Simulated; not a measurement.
All-electron atom: the lawrencium ion Lr98+ in [He] 2s2 2p1 (the NIST ground configuration).

Method: non-relativistic Kohn-Sham, TPSS, spin-polarised, spherical densities, point nucleus; open shells are filled with parallel spins first (spin-orbit coupling, left out, can overturn this in heavy ions); meta-GGA in the generalised Kohn-Sham scheme; relativity is left out, which matters for an element this heavy; computed with a radial shooting solver on a logarithmic mesh with Libxc functionals.

Energy parts (hartree):
| part | energy |
|---|---|
| total | -14348.8649 |
| kinetic | 14348.7126 |
| electron-nucleus | -28934.3729 |
| Hartree | 334.5342 |
| exchange-correlation | -97.7388 |

Orbitals (lengths in bohr, moments of r in powers of bohr):
| orbital | occ. | eigenvalue (hartree) | <1/r> |
|---|---|---|---|
| 1s up | 1 | -5153.479 | 102.6 |
| 1s down | 1 | -5152.243 | 102.6 |
| 2s up | 1 | -1250.460 | 25.26 |
| 2s down | 1 | -1248.498 | 25.23 |
| 2p up | 1 | -1240.145 | 25.20 |
| 2p down | 0 | -1237.408 | 25.18 |

The highest occupied level is 2p up at -33746 eV. The density falls to 0.001 e/bohr^3 at r = 0.23 bohr. Virial ratio -V/T = 2.00001. The electron density at the nucleus is 7.738e+05 e/bohr^3.

The run behind this took 0.05 s on one thread (processor not recorded).
